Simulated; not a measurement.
Series: paddlewheels M2(formate)4. Isolated molecules, 0 K electronic values unless said otherwise. Each species was relaxed from one start; no search for lower structures was made at this level. Multiplicities of some members were assumed. In the def2 sets, heavy atoms carry core potentials.

The LUMO from two functionals at the same geometries (r2SCAN-D4/def2-SVP), both: PBE-D3(BJ)/def2-TZVP and B3LYP-D3(BJ)/def2-TZVP. B3LYP has the VWN-RPA correlation part, as in Gaussian.

| species | PBE-D3(BJ)/def2-TZVP (eV) | B3LYP-D3(BJ)/def2-TZVP (eV) |
|---|---|---|
| MoMo, multiplicity 1 (Mo2(HCO2)4) | -2.49 | -1.91 |
| WW, multiplicity 1 (W2(HCO2)4) | -1.80 | -1.12 |
| MoW, multiplicity 1 (MoW(HCO2)4) | -2.14 | -1.51 |
| RhRh, multiplicity 1 (Rh2(HCO2)4) | -4.04 | -3.53 |
| ZnZn, multiplicity 1 (Zn2(HCO2)4) | -1.48 | -0.63 |

Over these rows, drawn at random from the members with no instability flagged (it was tested for open shells, ions and some series alone), PBE minus B3LYP-D3(BJ): mean -0.65 eV, from -0.85 eV to -0.51 eV.
